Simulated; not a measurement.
Reactions of `N#C[SiH](Cl)[SiH2]F`.

Calculated with an electronic-structure code (gas phase, PBE0-D4/def2-TZVP geometries, no zero-point term in ΔE). CCSD(T)/CBS adds triple-zeta CCSD(T) − MP2 to the extrapolated MP2 energy (def2 sets, frozen cores). This one scheme is used for every species. DFT in def2-TZVPP. For Se outer-core shells are correlated without core-valence functions, which leaves a few kJ/mol of doubt a bond. Scalar relativity is left out up to krypton. One conformer a species, not always the lowest.

```tsv
reaction	ωB97X-V (kJ/mol)	B2PLYP (kJ/mol)	CCSD(T)/CBS(def2) (kJ/mol)
`N#C[SiH](Cl)[SiH2]F` + `[AlH2][SH]` → `F[SiH2][S][AlH2]` + `N#C[SiH2]Cl`	-80	-83	-85
`N#C[SiH](Cl)[SiH2]F` + `FBF` → `N#CB(F)F` + `F[SiH2][SiH2]Cl`	7	7	9
`N#C[SiH](Cl)[SiH2]F` + `OC[SeH]` → `F[SiH2]OC[SeH]` + `N#C[SiH2]Cl`	-120	-125	-124
`N#C[SiH](Cl)[SiH2]F` + `O[SiH2]F` → `F[SiH2]O[SiH2]F` + `N#C[SiH2]Cl`	-136	-144	-141
`N#C[SiH](Cl)[SiH2]F` + `N=CF` → `F/C=N/[SiH2]F` + `N#C[SiH2]Cl`	-77	-84	-78
`N#C[SiH](Cl)[SiH2]F` + `N[SiH2]S` → `N[SiH2]S[SiH2]F` + `N#C[SiH2]Cl`	-85	-87	-89
```

Largest T1 diagnostic: 0.014, for `N#CB(F)F`.

Wall-clock times of runs on species here (4 to 11 atoms): PBE0-D4/def2-TZVPP single point (15 runs), 0.6 to 5.5 s each; PBE0-D4/def2-TZVP vibrational analysis (13 runs), 14 s to 2.9 min each. They ran on 2 to 4 threads of various AMD EPYC, Arm Neoverse and Intel Xeon processors (where recorded). Some hosts were shared, and the program was a development build.
